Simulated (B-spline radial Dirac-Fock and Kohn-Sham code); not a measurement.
Scattering functions of Dy⁴⁷⁺

System: the Dy⁴⁷⁺ ion, configuration 1s2 2s2 2p6 3s2 3p6 3d1.

These are calculated numbers from a B-spline atomic structure program; the model is Dirac-Fock orbitals of the configuration average with a finite nucleus. f₀ is the Fourier transform of the spherical electron density, S the Waller-Hartree incoherent function, and s = sin θ/λ. The electron scattering factor follows from the Mott-Bethe formula f_e = 0.023934 Å⁻¹·(Z − f₀)/s².

```csv
s (Å⁻¹),f₀,S,f_e (Å)
0,19.000,0.000,–
0.08,18.975,0.027,175.859
0.1,18.961,0.041,112.584
0.12,18.944,0.060,78.212
0.14,18.923,0.081,57.486
0.17,18.887,0.119,39.017
0.2,18.844,0.165,28.216
0.24,18.776,0.236,19.623
0.29,18.674,0.343,13.468
0.35,18.528,0.494,9.275
0.42,18.327,0.703,6.468
0.51,18.020,1.016,4.415
0.61,17.622,1.416,3.112
0.73,17.075,1.956,2.197
0.88,16.303,2.696,1.536
1.06,15.285,3.639,1.080
1.27,14.030,4.754,0.771
1.53,12.478,6.078,0.547
1.84,10.765,7.503,0.390
2.21,9.057,8.949,0.279
2.65,7.560,10.336,0.199
3.19,6.372,11.654,0.140
3.83,5.491,12.850,0.099
```

f₀ starts at the number of electrons, 19, and has fallen to half at s ≈ 2.11 Å⁻¹. The sum of ⟨r²⟩ over the electrons is 0.5326 bohr². For an ion f_e diverges as s goes to zero, because of the net charge.
